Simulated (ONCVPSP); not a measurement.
PBE ONCV dataset for francium, scalar-relativistic all-electron reference.

ONCVPSP 4.0.1 was run on this input:

```
# ATOM AND REFERENCE CONFIGURATION
# atsym  z   nc   nv     iexc    psfile
  Fr 87.00   14    2        4      upf
#
#   n    l    f
    1    0    2.00
    2    0    2.00
    2    1    6.00
    3    0    2.00
    3    1    6.00
    3    2   10.00
    4    0    2.00
    4    1    6.00
    4    2   10.00
    4    3   14.00
    5    0    2.00
    5    1    6.00
    5    2   10.00
    6    0    2.00
    6    1    6.00
    7    1    1.00
#
# PSEUDOPOTENTIAL AND OPTIMIZATION
# lmax
    2
#
#   l,   rc,      ep,       ncon, nbas, qcut
    0    3.00    0.40    4    8    2.30
    1    3.20    0.00    4    8    3.70
    2    3.00    0.28    3    6    3.50
#
# LOCAL POTENTIAL
# lloc, lpopt,  rc(5),   dvloc0
    2    5    3.00    0.00
#
# VANDERBILT-KLEINMAN-BYLANDER PROJECTORs
# l, nproj, debl
    0    2    1.90
    1    2    2.10
    2    0    0.40
#
# MODEL CORE CHARGE
# icmod, fcfact, rcfact
    0    0.00    0.00
#
# LOG DERIVATIVE ANALYSIS
# epsh1, epsh2, depsh
   -2.00    5.00    0.02
#
# OUTPUT GRID
# rlmax, drl
    6.00    0.01
#
# TEST CONFIGURATIONS
# ncnf
    4
# nvcnf
#   n    l    f
    3
    6    1    6.00
    7    1    0.00
    7    0    1.00
#
    2
    6    1    6.00
    7    1    0.00
#
    3
    6    1    6.00
    7    1    0.00
    7    0    0.50
#
    3
    6    1    5.00
    7    1    0.00
    7    0    1.00
#
```

Command:

```bash
oncvpsp.x < Fr.dat > Fr.out
```

The program printed (shortened: citation, most of the input echo, consistency checks and plot data are left out):

```
[... start of the log left out ...]
    5    0    2.00    -8.2052567E+00
    5    1    6.00    -5.3298688E+00
    5    2   10.00    -2.1720904E+00
    6    0    2.00    -1.1002549E+00
    6    1    6.00    -5.0129179E-01
    7    1    1.00    -4.6768254E-02

Reference configufation results
  iterations    25
  all-electron total energy (Ha)   -2.42585406D+04

Begin loop to  construct optimized pseudo wave functions
and semi-local pseudopoentials for all angular momenta

WARNING wellstate: moderately localized bound state found for n= 7 l=  0
WARNING scattering state with energy  0.05000000
WARNING will be used for the first projector

   Wellstate for l =  0  n =  7
     eigenvalue =   0.0500
     asymptotic potential =   0.5500
     half-point radius =  4.6925

   Wellstate for l =  0  n =  9
     eigenvalue =   1.9500
     asymptotic potential =   2.4500
     half-point radius =  5.1413

Calculating optimized projector #   1

 for l=   0

    Fraction of norm inside rc  0.236345
    Optimizing pswf for qcut=   2.30 a_B^-1,  ecut=   2.65 Ha

optimize: ERROR ps0norm > uunorm, code will stop
```

The run stopped because the continuity conditions at rc already need more norm inside rc than the all-electron wave has, so norm conservation cannot be met.

The run took about 0.33 s on one core of a shared server CPU.
